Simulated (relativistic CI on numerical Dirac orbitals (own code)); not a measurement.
**Fr¹⁴⁺: q coefficients and field-shift factors**

Calculated at this level of theory: Dirac-Coulomb-Breit CI, orbitals from a KLI potential per configuration, derivatives by finite differences, unscaled Slater integrals, QED left out (own radial code, finite nucleus).

Configurations in the expansion (outside the closed core [Kr] 4d10 4f14): 5s2.5p6.5d5, 5s2.5p6.5d4.5f, 5s2.5p6.5d4.6s, 5s2.5p4.5d7, 5s2.5p6.5d3.6s2, 5s.5p6.5d6, 5p6.5d7. Levels of other configurations are missing.

With x = (α/α₀)² − 1 an excitation energy changes as ω = ω₀ + qx; K = 2q/ω₀ is the relative enhancement. Terms are leading LS components, so labels can repeat. The field-shift factor is F = δν/δ⟨r²⟩ for the transition from the lowest level.

Lowest level 5s2.5p6.5d5 6S_5/2.

```
              Level  ω₀ (cm⁻¹)  q (cm⁻¹)  F (GHz/fm²)
 5s2.5p6.5d5 6S_5/2    33544.1     31260         3.34
 5s2.5p6.5d5 4D_3/2    53629.2     35600         3.58
 5s2.5p6.5d5 4G_7/2    53673.6     34700         3.89
5s2.5p6.5d5 4G_11/2    58865.5     35850         4.23
 5s2.5p6.5d5 4G_9/2    63535.0     38840         4.42
 5s2.5p6.5d5 4D_5/2    64576.3     44200         4.84
 5s2.5p6.5d5 4P_1/2    66048.9     44490         4.73
 5s2.5p6.5d5 2F_7/2    75356.2     38140         3.87
 5s2.5p6.5d5 2D_5/2    85006.2     70130         7.37
 5s2.5p6.5d5 2D_3/2    90118.3     49790          6.6
 5s2.5p6.5d5 4D_7/2    95498.5     78870         7.68
5s2.5p6.5d5 2I_11/2   100226.8     78610         8.29
 5s2.5p6.5d5 4D_1/2   102011.9     83570         8.62
 5s2.5p6.5d5 4G_9/2   102230.2     77270         7.95
 5s2.5p6.5d5 4P_3/2   104631.5     83200         8.34
 5s2.5p6.5d5 2F_5/2   109468.2     80260         8.58
5s2.5p6.5d5 2I_13/2   110366.6     80180         8.77
 5s2.5p6.5d5 2H_9/2   119299.3     81340          8.5
 5s2.5p6.5d5 4F_5/2   122753.1     81860         9.16
 5s2.5p6.5d5 2G_7/2   123011.4     80810          9.1
 5s2.5p6.5d5 2D_3/2   128007.6     78510         6.54
 5s2.5p6.5d5 2S_1/2   132981.5     80660         8.61
 5s2.5p6.5d5 2F_7/2   133798.6     83920         9.95
```

At this charge energies of transitions that change n are usually good to better than 1 %, and those within a shell (Δn = 0) to a few per cent. Terms inside the open d or f shell come out 10 to 20 % too wide with unscaled integrals. Levels and lines within the n = 5 or 6 shells can be off by up to 10 % or somewhat more, and those that change n by about 2 %, since core polarisation is missing.

(1) Which transition from the lowest level has the largest |K|?

Results:

(1) 5s2.5p6.5d5 6S_5/2 at 33544.1 cm⁻¹, K = 1.86.
